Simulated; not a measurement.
Computed with frozen-core fic-MRCISD+Q@CASSCF(2e,2o)/cc-pVTZ // B3LYP-D3(BJ)/def2-TZVP run with an electronic-structure code.

Input:
```yaml
crystal:
  periodic: [false, false, false]
  atoms:
    - { symbol: O, position_ang: [1.453284, -0.547284, 0.060125] }
    - { symbol: Si, position_ang: [0.032373, -0.012192, 0.001332] }
    - { symbol: H, position_ang: [-1.174581, -0.86867, -0.048075] }
    - { symbol: H, position_ang: [-0.311076, 1.428147, -0.013382] }
basis:
  gaussian: { orbitals: cc-pVTZ }
correlation:
  method: fic_mrcisd_q
  active_space: { window: { electrons: 2, orbitals: 2 } }
```

Output:

```
WARN dft: RAYON_NUM_THREADS=2 ignored (pool sized by the plan → 2); use --threads N
Functional definition: HF
539 factors; integrals over basis functions are off by at most 1.1e-3 eV
mean field evaluation 1: about -9927.1856 eV, gradient 4.7e1 eV
mean field evaluation 2: about -9927.1961 eV, gradient 4.7e1 eV
mean field evaluation 4: about -9931.5995 eV, gradient 2.6e0 eV
mean field evaluation 8: about -9931.6343 eV, gradient 1.2e-3 eV
mean field -9931.63434811 eV, -364.9808303896 hartree, gradient 4.6e-6 eV, S^2 0.000000; 0 other end points of the search recorded, 0 dependent functions left out
reference -9931.63434811 eV, -364.9808303896 hartree; 12, 12 occupied and 80, 80 virtual orbitals, 539 factors
state -9932.33068102 eV, -365.0064201520 hartree
contracted CI cycle   1: correlation 0.00000000 eV, 0.0000000000 hartree, residual 3.50e1 eV
contracted CI cycle   2: correlation -8.39005307 eV, -0.3083287633 hartree, residual 6.23e0 eV
contracted CI cycle   3: correlation -8.74893979 eV, -0.3215176069 hartree, residual 1.51e0 eV
contracted CI cycle   4: correlation -8.77145739 eV, -0.3223451135 hartree, residual 3.96e-1 eV
contracted CI cycle   5: correlation -8.77327010 eV, -0.3224117296 hartree, residual 1.13e-1 eV
contracted CI cycle   6: correlation -8.77342019 eV, -0.3224172451 hartree, residual 3.64e-2 eV
contracted CI cycle   7: correlation -8.77343510 eV, -0.3224177930 hartree, residual 1.23e-2 eV
contracted CI cycle   8: correlation -8.77343699 eV, -0.3224178624 hartree, residual 4.42e-3 eV
contracted CI cycle   9: correlation -8.77343723 eV, -0.3224178714 hartree, residual 1.45e-3 eV
state -9932.33068102 eV, -365.0064201520 hartree; corrected -9941.97849627 eV, -365.3609708228 hartree
Total energy: -9941.97849627 eV, -365.3609708228 hartree
```
